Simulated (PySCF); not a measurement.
# Atomic charges by several schemes

C₇H₁₄P (charge +1).
Z-matrix (Å and degrees, GFN2-xTB geometry), rows numbered from 1:
```
C 
C   1  1.3256
P   2  1.7915  1  123.40
C   3  1.7868  2  108.08  1  -122.42
C   4  1.3334  3  126.82  2   145.75
C   5  1.4771  4  126.90  3     0.71
C   3  1.8240  2  109.65  1   115.69
C   7  1.5253  3  111.69  2  -178.46
H   1  1.0779  2  121.41  3   179.76
H   1  1.0788  2  122.38  3    -0.08
H   2  1.0845  1  122.06  3  -179.70
H   3  1.3782  2  107.08  1    -1.49
H   4  1.0847  3  112.22  2   -33.58
H   5  1.0832  4  117.80  3  -179.03
H   6  1.0897  5  109.71  4   124.33
H   6  1.0885  5  112.44  4     2.80
H   6  1.0903  5  109.55  4  -119.17
H   7  1.0941  3  107.85  2   -55.89
H   7  1.0957  3  107.01  2    60.09
H   8  1.0883  7  111.01  3   -58.76
H   8  1.0881  7  111.13  3    62.59
H   8  1.0870  7  109.56  3  -178.18
```

Density: PBE0/pcSseg-1 (PySCF); schemes: Mulliken, IAO, Hirshfeld and ESP-fitted. Geometry: GFN2-xTB, one conformer, isolated ion.

Do the Mulliken, IAO, Hirshfeld and ESP-fitted schemes agree on where the charge is highest?

All schemes agree: Mulliken P3 (+0.588); IAO P3 (+1.068); Hirshfeld P3 (+0.458); ESP-fitted P3 (+0.691).

For which atoms does the sign change between the 4 schemes (beyond +0.03 e in one, beyond −0.03 e in another)?

C5.

Give the atomic charges in each scheme.

In e:

```csv
atom,environment,Mulliken,IAO,Hirshfeld,ESP-fitted
C1,terminal =CH2 carbon,-0.061,-0.217,-0.015,-0.141
C2,alkene CH carbon,-0.415,-0.386,-0.074,-0.463
P3,phosphonium phosphorus,+0.588,+1.068,+0.458,+0.691
C4,alkene CH carbon,-0.380,-0.437,-0.097,-0.485
C5,alkene CH carbon,-0.115,-0.039,+0.035,+0.138
C6,allylic carbon,-0.245,-0.433,-0.097,-0.392
C7,sp3 carbon bound to phosphorus,-0.426,-0.458,-0.077,-0.262
C8,methyl carbon,-0.286,-0.424,-0.101,-0.184
H9,vinylic hydrogen,+0.179,+0.199,+0.091,+0.202
H10,vinylic hydrogen,+0.155,+0.173,+0.075,+0.160
H11,vinylic hydrogen,+0.189,+0.188,+0.077,+0.257
H12,P–H hydrogen,+0.143,+0.015,+0.051,+0.096
H13,vinylic hydrogen,+0.183,+0.188,+0.070,+0.224
H14,vinylic hydrogen,+0.161,+0.189,+0.084,+0.141
H15,methyl hydrogen,+0.173,+0.189,+0.077,+0.168
H16,methyl hydrogen,+0.121,+0.135,+0.046,+0.111
H17,methyl hydrogen,+0.179,+0.190,+0.077,+0.168
H18,methylene hydrogen,+0.198,+0.185,+0.073,+0.139
H19,methylene hydrogen,+0.195,+0.182,+0.073,+0.153
H20,methyl hydrogen,+0.150,+0.155,+0.048,+0.078
H21,methyl hydrogen,+0.140,+0.153,+0.054,+0.074
H22,methyl hydrogen,+0.174,+0.184,+0.073,+0.128
```

Mean size of the charges over all atoms: IAO 0.263 e, Mulliken 0.221 e, ESP-fitted 0.221 e, Hirshfeld 0.087 e. Each set sums to the total charge, 1, to within 0.001 e. The Hirshfeld scheme weights the molecular density at each point by an atom's share of the summed free-atom densities. The IAO scheme counts the electrons in orthogonalised intrinsic atomic orbitals, a minimal basis polarised so that it spans the occupied orbitals exactly.

Sum the charges by element, for elements with more than one atom.

| element | atoms | Mulliken | IAO | Hirshfeld | ESP-fitted |
| --- | --- | --- | --- | --- | --- |
| C | 7 | -1.929 | -2.393 | -0.427 | -1.790 |
| H | 14 | +2.341 | +2.325 | +0.970 | +2.099 |

How closely do the schemes follow one another over all atoms?

Correlation coefficient and root-mean-square difference: IAO with Hirshfeld 0.97, 0.228 e; Mulliken with IAO 0.95, 0.124 e; IAO with ESP-fitted 0.95, 0.121 e; Mulliken with ESP-fitted 0.94, 0.090 e; Hirshfeld with ESP-fitted 0.91, 0.169 e; Mulliken with Hirshfeld 0.88, 0.159 e.

How many electrons does the Hirshfeld scheme count on C5?

Z − q = 6 − (+0.035) ≈ 5.966.

Time and hardware: the PBE0/pcSseg-1 NMR shielding run behind this (22 atoms in its input) needed 2.1 min of wall time on one thread (processor not recorded).
